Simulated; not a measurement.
Species: Ir IV. Configuration: [Xe] 4f14 5d6 (the NIST ground configuration).

Method: scalar-relativistic Kohn-Sham, SOGGA, spin-polarised, spherical densities, point nucleus; open shells are filled with parallel spins first (spin-orbit coupling, left out, can overturn this in heavy ions); computed with a radial shooting solver on a logarithmic mesh with Libxc functionals.

Energy parts (eV):
part                       energy
total                  -484904.10
kinetic                 539216.61
electron-nucleus      -1201237.66
Hartree                 186358.04
exchange-correlation     -9241.09

Orbitals (lengths in bohr, moments of r in powers of bohr; <r^-3> diverges for s and p1/2; r(max) is where P^2 peaks):
[
 {"orbital": "1s up", "occ.": "1", "eigenvalue (eV)": "-76142.82", "<1/r>": "92.22", "<r^-3>": "-", "<r^2>": "0.0004195", "r(max)": "0.01082"},
 {"orbital": "1s down", "occ.": "1", "eigenvalue (eV)": "-76142.82", "<1/r>": "92.22", "<r^-3>": "-", "<r^2>": "0.0004195", "r(max)": "0.01082"},
 {"orbital": "2s up", "occ.": "1", "eigenvalue (eV)": "-13346.22", "<1/r>": "21.60", "<r^-3>": "-", "<r^2>": "0.006418", "r(max)": "0.06230"},
 {"orbital": "2s down", "occ.": "1", "eigenvalue (eV)": "-13345.95", "<1/r>": "21.60", "<r^-3>": "-", "<r^2>": "0.006418", "r(max)": "0.06230"},
 {"orbital": "2p up", "occ.": "3", "eigenvalue (eV)": "-11598.74", "<1/r>": "19.36", "<r^-3>": "23040", "<r^2>": "0.005365", "r(max)": "0.05139"},
 {"orbital": "2p down", "occ.": "3", "eigenvalue (eV)": "-11598.52", "<1/r>": "19.36", "<r^-3>": "23040", "<r^2>": "0.005365", "r(max)": "0.05139"},
 {"orbital": "3s up", "occ.": "1", "eigenvalue (eV)": "-3145.512", "<1/r>": "8.003", "<r^-3>": "-", "<r^2>": "0.04150", "r(max)": "0.1757"},
 {"orbital": "3s down", "occ.": "1", "eigenvalue (eV)": "-3145.403", "<1/r>": "8.003", "<r^-3>": "-", "<r^2>": "0.04149", "r(max)": "0.1757"},
 {"orbital": "3p up", "occ.": "3", "eigenvalue (eV)": "-2634.660", "<1/r>": "7.336", "<r^-3>": "5217", "<r^2>": "0.04246", "r(max)": "0.1745"},
 {"orbital": "3p down", "occ.": "3", "eigenvalue (eV)": "-2634.541", "<1/r>": "7.336", "<r^-3>": "5217", "<r^2>": "0.04246", "r(max)": "0.1745"},
 {"orbital": "3d up", "occ.": "5", "eigenvalue (eV)": "-2072.516", "<1/r>": "6.917", "<r^-3>": "657.3", "<r^2>": "0.03517", "r(max)": "0.1421"},
 {"orbital": "3d down", "occ.": "5", "eigenvalue (eV)": "-2072.319", "<1/r>": "6.917", "<r^-3>": "657.3", "<r^2>": "0.03517", "r(max)": "0.1421"},
 {"orbital": "4s up", "occ.": "1", "eigenvalue (eV)": "-695.6515", "<1/r>": "3.419", "<r^-3>": "-", "<r^2>": "0.2023", "r(max)": "0.3972"},
 {"orbital": "4s down", "occ.": "1", "eigenvalue (eV)": "-695.3876", "<1/r>": "3.419", "<r^-3>": "-", "<r^2>": "0.2023", "r(max)": "0.3973"},
 {"orbital": "4p up", "occ.": "3", "eigenvalue (eV)": "-528.1087", "<1/r>": "3.095", "<r^-3>": "1239", "<r^2>": "0.2309", "r(max)": "0.4175"},
 {"orbital": "4p down", "occ.": "3", "eigenvalue (eV)": "-527.8564", "<1/r>": "3.094", "<r^-3>": "1239", "<r^2>": "0.2309", "r(max)": "0.4176"},
 {"orbital": "4d up", "occ.": "5", "eigenvalue (eV)": "-322.4816", "<1/r>": "2.766", "<r^-3>": "135.3", "<r^2>": "0.2650", "r(max)": "0.4263"},
 {"orbital": "4d down", "occ.": "5", "eigenvalue (eV)": "-322.1833", "<1/r>": "2.766", "<r^-3>": "135.3", "<r^2>": "0.2647", "r(max)": "0.4263"},
 {"orbital": "4f up", "occ.": "7", "eigenvalue (eV)": "-93.9300", "<1/r>": "2.314", "<r^-3>": "24.96", "<r^2>": "0.3523", "r(max)": "0.3949"},
 {"orbital": "4f down", "occ.": "7", "eigenvalue (eV)": "-93.4527", "<1/r>": "2.320", "<r^-3>": "25.08", "<r^2>": "0.3481", "r(max)": "0.3948"},
 {"orbital": "5s up", "occ.": "1", "eigenvalue (eV)": "-130.2991", "<1/r>": "1.376", "<r^-3>": "-", "<r^2>": "1.073", "r(max)": "0.8916"},
 {"orbital": "5s down", "occ.": "1", "eigenvalue (eV)": "-128.2313", "<1/r>": "1.387", "<r^-3>": "-", "<r^2>": "1.060", "r(max)": "0.8881"},
 {"orbital": "5p up", "occ.": "3", "eigenvalue (eV)": "-87.0199", "<1/r>": "1.169", "<r^-3>": "199.2", "<r^2>": "1.436", "r(max)": "1.004"},
 {"orbital": "5p down", "occ.": "3", "eigenvalue (eV)": "-84.4104", "<1/r>": "1.180", "<r^-3>": "203.9", "<r^2>": "1.419", "r(max)": "0.9982"},
 {"orbital": "5d up", "occ.": "5", "eigenvalue (eV)": "-38.0519", "<1/r>": "0.8392", "<r^-3>": "12.72", "<r^2>": "2.728", "r(max)": "1.276"},
 {"orbital": "5d down", "occ.": "1", "eigenvalue (eV)": "-34.9673", "<1/r>": "0.8383", "<r^-3>": "12.82", "<r^2>": "2.786", "r(max)": "1.266"}
]

The highest occupied level is 5d down at -34.967 eV. Spin moment in Bohr magnetons: 4.

The calculation behind this took 0.31 s of wall time on one thread (processor not recorded).
